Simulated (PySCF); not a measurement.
C₃H₄O₃. Atoms are numbered in the order given.

```xyz
10

O     -2.4185     0.0383     0.0000
C     -1.2966    -0.3938     0.0000
C     -0.0501     0.4880     0.0000
O      0.8515     0.1097     1.0318
C      1.7532    -0.2751     0.0000
O      0.8515     0.1097    -1.0318
H     -1.0591    -1.4932     0.0000
H     -0.3287     1.5619     0.0000
H      2.6915     0.3153     0.0000
H      1.9809    -1.3598     0.0000
```

Coordinates come from a r2SCAN-D4/def2-SVP optimisation. The values are those of a single conformer.

The numbers are results of PySCF with TDA-PBE/def2-SVPD, not measurements.

Vertical excitations. Isolated molecule, no solvent. State labels are in the subgroup Cs.

**Question.** List the lowest excited states. (An estimate is asked for; the answer gives what the named calculation found.)

**Answer.** 
```tsv
state	symmetry	energy (eV)	λ (nm)	f	main pairs
S1	A"	3.20	387	0.000	HOMO→LUMO 99 %
S2	A"	4.36	285	0.001	HOMO−1→LUMO 99 %
S3	A'	5.20	239	0.036	HOMO−2→LUMO 95 %
S4	A'	5.68	218	0.010	HOMO−3→LUMO 96 %
S5	A'	6.06	205	0.012	HOMO→LUMO+2 99 %
S6	A"	6.08	204	0.001	HOMO→LUMO+1 99 %
S7	A'	6.60	188	0.060	HOMO→LUMO+3 98 %
S8	A'	6.72	184	0.010	HOMO→LUMO+4 99 %
S9	A'	7.26	171	0.018	HOMO−1→LUMO+2 99 %
S10	A"	7.28	170	0.000	HOMO−1→LUMO+1 97 %
T1	A"	2.70	458	0	HOMO→LUMO 99 %
T2	A"	3.93	315	0	HOMO−1→LUMO 99 %
T3	A'	4.83	257	0	HOMO−2→LUMO 99 %
T4	A'	5.46	227	0	HOMO−3→LUMO 99 %
```
Triplets are in the Tamm–Dancoff approximation.
